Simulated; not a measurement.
Consider the formal exchange of groups at the Si–Al bond: `O[SiH2][AlH][Cl]` + `C#[C][GeH2][OH]` → `O[SiH2]C#[C][GeH2][OH]` + `[AlH2][Cl]`.

Computed with an electronic-structure code on PBE0-D4/def2-TZVP structures; ΔE is electronic, products minus reactants. CBS: MP2 limit from def2 TZ/QZ plus the TZ coupled-cluster correction, frozen cores. This one scheme is used for every species. DFT in def2-TZVPP. B3LYP here is the variant with VWN-RPA as its local correlation; programs differ in this. For Ge outer-core shells are correlated without core-valence functions, which leaves a few kJ/mol of doubt a bond. Scalar relativity is left out up to krypton. One conformer a species, not always the lowest.

```csv
level,ΔE (eV)
r2SCAN-D4,-0.53
B3LYP,-0.55
HF/def2-QZVPP,-0.69
HF/CBS(def2),-0.70
```

Problem. What does CCSD(T)/CBS give? (Best estimate.)

Solution. Computed: -0.55 eV. The listed levels differ from it by 0.02, 0.00, -0.14, -0.15 eV.

Largest T1 diagnostic among the species: 0.012.

From PBE to PBE0 (25 % exact exchange), in def2-TZVPP and without D4, ΔE moves by −0.05 eV.

CCSD(T)/CBS has its own doubt, a few kJ/mol and more with outer-core shells, so smaller differences from it don't rank the levels.

Wall times of runs on species here: PBE0-D4/def2-TZVP vibrational analysis (3 runs), 2.9 s to 2.4 min each. They ran on 2 to 4 threads of Arm Neoverse V1. Shared hosts; development build.
